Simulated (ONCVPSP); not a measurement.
Pseudopotential generation for phosphorus: ONCV, PBE, scalar-relativistic.

ONCVPSP 4.0.1 was run on this input:

```
# ATOM AND REFERENCE CONFIGURATION
# atsym  z   nc   nv     iexc    psfile
  P 15.00    1    4        4      upf
#
#   n    l    f
    1    0    2.00
    2    0    2.00
    2    1    6.00
    3    0    2.00
    3    1    3.00
#
# PSEUDOPOTENTIAL AND OPTIMIZATION
# lmax
    1
#
#   l,   rc,      ep,       ncon, nbas, qcut
    0    1.00    0.00    4    7   15.10
    1    0.70    0.00    4    8   15.80
#
# LOCAL POTENTIAL
# lloc, lpopt,  rc(5),   dvloc0
    4    4    0.45    0.00
#
# VANDERBILT-KLEINMAN-BYLANDER PROJECTORs
# l, nproj, debl
    0    2    3.90
    1    2    2.60
#
# MODEL CORE CHARGE
# icmod, fcfact, rcfact
    3    4.50    1.30
#
# LOG DERIVATIVE ANALYSIS
# epsh1, epsh2, depsh
   -8.00    5.00    0.04
#
# OUTPUT GRID
# rlmax, drl
    6.00    0.01
#
# TEST CONFIGURATIONS
# ncnf
    4
# nvcnf
#   n    l    f
    4
    2    0    2.00
    2    1    6.00
    3    0    2.00
    3    1    2.00
#
    4
    2    0    2.00
    2    1    6.00
    3    0    2.00
    3    1    1.00
#
    4
    2    0    2.00
    2    1    6.00
    3    0    2.00
    3    1    0.00
#
    4
    2    0    2.00
    2    1    6.00
    3    0    0.00
    3    1    5.00
#
```

Command:

```bash
oncvpsp.x < P.dat > P.out
```

Resulting log (shortened: citation, most of the input echo, consistency checks and plot data are left out):

```
ONCVPSP  (Optimized Norm-Conservinng Vanderbilt PSeudopotential)
scalar-relativistic version 4.0.1

#   n    l    f        energy (Ha)
    1    0    2.00    -7.6591891E+01
    2    0    2.00    -6.3940627E+00
    2    1    6.00    -4.5750485E+00
    3    0    2.00    -5.1336413E-01
    3    1    3.00    -2.0237180E-01

Reference configufation results
  iterations    26
  all-electron total energy (Ha)   -3.41902143D+02

Begin loop to  construct optimized pseudo wave functions
and semi-local pseudopoentials for all angular momenta

Calculating optimized projector #   1

 for l=   0

    Fraction of norm inside rc  0.966538
    Optimizing pswf for qcut=  15.10 a_B^-1,  ecut= 114.02 Ha
    Residual kinetic energy error=  4.28D-08 Ha

    Energy error per electron        Cutoff
         Ha          eV             Ha
         0.01000     0.27211       30.66
         0.00100     0.02721       40.88
         0.00010     0.00272       50.73
         0.00001     0.00027       60.32

Calculating optimized projector #   2

 for l=   0

    Fraction of norm inside rc  0.074360
    Optimizing pswf for qcut=  15.10 a_B^-1,  ecut= 114.02 Ha
    Residual kinetic energy error=  2.04D-08 Ha

    Energy error per electron        Cutoff
         Ha          eV             Ha
         0.01000     0.27211       22.16
         0.00100     0.02721       30.45
         0.00010     0.00272       38.60
         0.00001     0.00027       66.99

Calculating optimized projector #   1

 for l=   1

    Fraction of norm inside rc  0.830540
    Optimizing pswf for qcut=  15.83 a_B^-1,  ecut= 125.26 Ha
    Residual kinetic energy error=  1.17D-03 Ha

    Energy error per electron        Cutoff
         Ha          eV             Ha
         0.01000     0.27211      105.20
         0.00100     0.02721      127.86
         0.00010     0.00272      396.07
         0.00001     0.00027      533.26

Calculating optimized projector #   2

 for l=   1

    Fraction of norm inside rc  0.026532
    Optimizing pswf for qcut=  15.83 a_B^-1,  ecut= 125.26 Ha
    Residual kinetic energy error=  1.91D-04 Ha

    Energy error per electron        Cutoff
         Ha          eV             Ha
         0.01000     0.27211       83.95
         0.00100     0.02721      109.75
         0.00010     0.00272      132.72
         0.00001     0.00027      294.43

Construct Vanderbilt / Kleinmman-Bylander projectors

B matrix Hermiticity error, ll=   0
   1   2    7.7510E-04

  Orthonormal projector coefficients  1.3744E+01  2.6489E+00

B matrix Hermiticity error, ll=   1
   1   2    4.6572E-04

  Orthonormal projector coefficients -1.6247E+01 -5.8361E+00

Model core correction analysis
  based on d2Exc/dn_idn_j

d2excae - all-electron derivatives

   -9.146058D-02   -8.205153D-02   -5.425251D-03   -2.809983D-03
   -8.205301D-02   -8.999544D-02   -5.666356D-03   -3.845513D-03
   -5.424995D-03   -5.666224D-03   -3.600912D-02   -2.855045D-02
   -2.810026D-03   -3.845631D-03   -2.855124D-02   -2.687748D-02

d2excps - pseudofunction derivatives with no core correction

   -9.371364D-02   -8.670311D-02   -6.063414D-03   -3.396924D-03
   -8.670470D-02   -9.125515D-02   -5.829188D-03   -3.863916D-03
   -6.063575D-03   -5.829066D-03   -3.608091D-02   -2.858428D-02
   -3.397099D-03   -3.864078D-03   -2.858507D-02   -2.687889D-02

rms 2nd derivative error    1.794155E-03

rmatch, rhocmatch    0.1719  165.0129

Teter function model core charge with specified parameters

d2excps - pseudofunction derivatives with core correction

   -8.529667D-02   -8.624678D-02   -5.245096D-03   -3.352235D-03
   -8.624627D-02   -9.196174D-02   -5.767421D-03   -3.890009D-03
   -5.244766D-03   -5.767312D-03   -3.600172D-02   -2.857924D-02
   -3.352277D-03   -3.890185D-03   -2.858002D-02   -2.687970D-02

rms 2nd derivative error    2.204013E-03

Pseudoatom total energy -124.558183

Diagnostic tests using Vanderbilt-Kleinman-Bylander pseudopotentials
  1 or more projectors used as specified by nproj input data

   l    rcore       rmatch      e in        delta e   norm test  slope test

   0   1.0041475   1.0346356  -6.3940627   0.0000169   1.0002355   1.0002039
   0   1.0041475   1.0346356  -0.5133641   0.0000138   1.0000492   1.0000367

   1   0.7013239   0.7226177  -4.5750485  -0.0000877   1.0002110   1.0002633
   1   0.7013239   0.7226177  -0.2023718   0.0000262   1.0001572   1.0001680

 Testing for bound ghosts
   n   l    E NL Schr. Eq   E Basis Diag.   E Cutoff

   1   0       -6.394046       -6.394023    188.59
   2   0       -0.513350       -0.361811    188.59

   2   1       -4.575136       -4.573743    615.57
   3   1       -0.202346        0.906899    615.57

 Testing for highly-localized positive-energy ghosts
       l    <radius>/rc     E Basis Diag.   E Cutoff

Test configuration 0

   n   l     f        eae           eps        diff
   1   0  2.0000  -76.59189075
   2   0  2.0000   -6.39406272   -6.39404584    1.69D-05
   2   1  6.0000   -4.57504848   -4.57513623   -8.77D-05
   3   0  2.0000   -0.51336413   -0.51335035    1.38D-05
   3   1  3.0000   -0.20237180   -0.20234562    2.62D-05

    Total energies and differences
      AE_ref= -3.41902143D+02  AE_tst= -3.41902143D+02  dif=  0.00D+00
      PS_ref= -1.24558183D+02  PS_tst= -1.24558183D+02  dif= -1.42D-14
      PSP excitation error=  1.42D-14

Test configuration 1

   n   l     f        eae           eps        diff
   1   0  2.0000  -76.99054902
   2   0  2.0000   -6.78485345   -6.78479597    5.75D-05
   2   1  6.0000   -4.96658816   -4.96594149    6.47D-04
   3   0  2.0000   -0.85579034   -0.85577260    1.77D-05
   3   1  2.0000   -0.52239719   -0.52232618    7.10D-05

    Total energies and differences
      AE_ref= -3.41902143D+02  AE_tst= -3.41544589D+02  dif=  3.58D-01
      PS_ref= -1.24558183D+02  PS_tst= -1.24200653D+02  dif=  3.58D-01
      PSP excitation error=  2.36D-05

Test configuration 2

   n   l     f        eae           eps        diff
   1   0  2.0000  -77.48150135
   2   0  2.0000   -7.25895834   -7.25899216   -3.38D-05
   2   1  6.0000   -5.44219278   -5.44023327    1.96D-03
   3   0  2.0000   -1.24787342   -1.24784098    3.24D-05
   3   1  1.0000   -0.89209700   -0.89190887    1.88D-04

    Total energies and differences
      AE_ref= -3.41902143D+02  AE_tst= -3.40840950D+02  dif=  1.06D+00
      PS_ref= -1.24558183D+02  PS_tst= -1.23497097D+02  dif=  1.06D+00
      PSP excitation error=  1.07D-04

Test configuration 3

   n   l     f        eae           eps        diff
   1   0  2.0000  -78.05541584
   2   0  2.0000   -7.80532563   -7.80557596   -2.50D-04
   2   1  6.0000   -5.99094681   -5.98696965    3.98D-03
   3   0  2.0000   -1.67625132   -1.67616883    8.25D-05

    Total energies and differences
      AE_ref= -3.41902143D+02  AE_tst= -3.39748055D+02  dif=  2.15D+00
      PS_ref= -1.24558183D+02  PS_tst= -1.22404446D+02  dif=  2.15D+00
      PSP excitation error=  3.50D-04

Test configuration 4

   n   l     f        eae           eps        diff
   1   0  2.0000  -76.70440325
   2   0  2.0000   -6.50373138   -6.50676192   -3.03D-03
   2   1  6.0000   -4.68380435   -4.68759554   -3.79D-03
   3   1  5.0000   -0.24225487   -0.24226616   -1.13D-05

    Total energies and differences
      AE_ref= -3.41902143D+02  AE_tst= -3.41270039D+02  dif=  6.32D-01
      PS_ref= -1.24558183D+02  PS_tst= -1.23926016D+02  dif=  6.32D-01
      PSP excitation error= -6.30D-05
```

The run took about 2.2 s on one core of a shared server CPU.
